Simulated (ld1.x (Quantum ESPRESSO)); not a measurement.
**Configuration tests for uranium (TM semilocal)**

- Element: U
- Generator: ld1.x (Quantum ESPRESSO) 7.5
- Type: norm-conserving Troullier–Martins (semilocal form)
- Functional: PBE
- Relativity: scalar-relativistic
- Frozen core: [Xe] 4f14 5d10 6s2
- Valence charge: 12
- Reference configuration: 5f3 6p6 6d1 7s1 7p0 (charge +1)
- Partial waves: 7s (bound): rc 3.10 bohr; 6p (bound): rc 2.65 bohr; 5f (bound): rc 1.95 bohr; 6d (bound): rc 2.85 bohr
- Local potential: the d channel
- Core correction: none

Energies are relative to the spin-unpolarised reference configuration 5f3 6p6 6d1 7s1 7p0; without spin polarisation the order of configurations can differ from experiment. Not all tests gave a result: 1 of 7 tests not solved or not reliable. Left out of the table: 5f3 6p6 6d1 7s1 7p1 (pseudo-atom not self-consistent, printed error -750 eV). The frozen-core shift is the all-electron ΔE with the core orbitals held at their reference shape minus the fully relaxed ΔE.

**Question.** Give the all-electron excitation energy and the error of the potential for: 5f3 6p6 6d1 7s2 7p0; 5f3 6p6 6d1 7s0 7p0; 5f3 6p6 6d0 7s0 7p0; 5f3 6p6 6d1.5 7s1.5 7p0; 5f3 6p6 6d1 7s1.5 7p0; 5f3 6p6 6d2 7s1 7p0.

**Answer.**

| valence configuration | charge | ΔE all-electron (eV) | error AE − PS (meV) | frozen-core shift (meV) |
| --- | --- | --- | --- | --- |
| 5f3 6p6 6d1 7s2 7p0 | 0 | -6.706 | +5.0 | -3.7 |
| 5f3 6p6 6d1 7s0 7p0 | +2 | 12.048 | -4.1 | +6.3 |
| 5f3 6p6 6d0 7s0 7p0 | +3 | 30.194 | +26 | +19 |
| 5f3 6p6 6d1.5 7s1.5 7p0 | 0 | -5.735 | +6.8 | -2.3 |
| 5f3 6p6 6d1 7s1.5 7p0 | +0.5 | -3.985 | +2.7 | -2.2 |
| 5f3 6p6 6d2 7s1 7p0 | 0 | -4.732 | +5.2 | -0.7 |

ld1.x printed “convergence not achieved” for 2 of the counted tests; their residual had stalled under 1e-8, short of the target of 1e-14. A variational frozen-core shift is positive and of second order in the change. This column holds negative values, so the frozen-core run of ld1.x carries numerical noise or an error of first order here, and the column gives no more than the rough size of the effect.

The run behind this needed 6.8 s of wall time on one thread (processor not recorded).
